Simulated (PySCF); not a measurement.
Ga(H)2(OH)(NH3) (GaH₆NO), SMILES N.[OH][GaH2] (of its parts, which are bonded in the computed structure), neutral, multiplicity 1.

Geometry optimised at ωB97X-D3(BJ)/def2-SVP.

Level of theory: CAM-B3LYP/def2-TZVPD (PySCF).

Isolated molecule, no solvent.

Computed frontier levels, gap, dipole moment and polarisability:
- highest occupied level = -8.46 eV
- lowest empty level = 0.20 eV
- orbital gap = 8.66 eV
- dipole moment = 3.51 D
- quadrupole, principal values (traceless, Buckingham form, about the centre of nuclear charge) = -8.72, -6.51, 15.23 D·Å
- mean static polarisability = 49.0 bohr³ (7.27 Å³)
- polarisability, principal values = 48.4, 48.7, 50.0 bohr³
